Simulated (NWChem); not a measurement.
```csv
,SMILES,formula,geometry optimised at
A,NB(F)/C=C\F,C2H4BF2N,B3LYP/6-31G* (spherical d)
B,B(C(F)=C)(N)F,C2H4BF2N,B3LYP/6-31G* (spherical d)
C,OB1CN=CO1,C2H4BNO2,PBE0/def2-SVP
D,C/N=C/B(F)F,C2H4BF2N,B3LYP/6-31G* (spherical d)
```

Problem. Rank by dipole moment, lowest first, as NWChem gives it at PBE/def2-SVP. Flexible species stand in one conformer each, which need not be the lowest.

Solution. A (1.40 D), C (2.07 D), D (2.40 D), B (3.50 D)
